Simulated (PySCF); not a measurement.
**Finite-field polarisability of Cd⁺ (cadmium, charge +1)**

[Kr] 4d10 5s1, 2S determinant. Calculation: PySCF 2.14, in aug-cc-pwCVDZ-PP with ECP28MDF; a scalar-relativistic core potential. Frozen: 4s2 4p6. Energy changes in a uniform field (μhartree):

```
axis  F (au)        HF       MP2      CCSD   CCSD(T)
   x  0.0025   -98.523   -66.331   -78.506   -76.970
   x   0.005  -394.025  -265.558  -314.054  -307.927
```

Task: Derive α along x at CCSD(T) from the two fields.

Result: With ΔE = −αF²/2 − γF⁴/24, α = −(16 ΔE(F) − ΔE(2F))/(6F²) = 24.63 bohr³.

Task: And the mean polarisability at each level?

Result: HF 31.53, MP2 21.22, CCSD 25.12, CCSD(T) 24.63 bohr³.

A double-zeta set is small for polarisabilities.
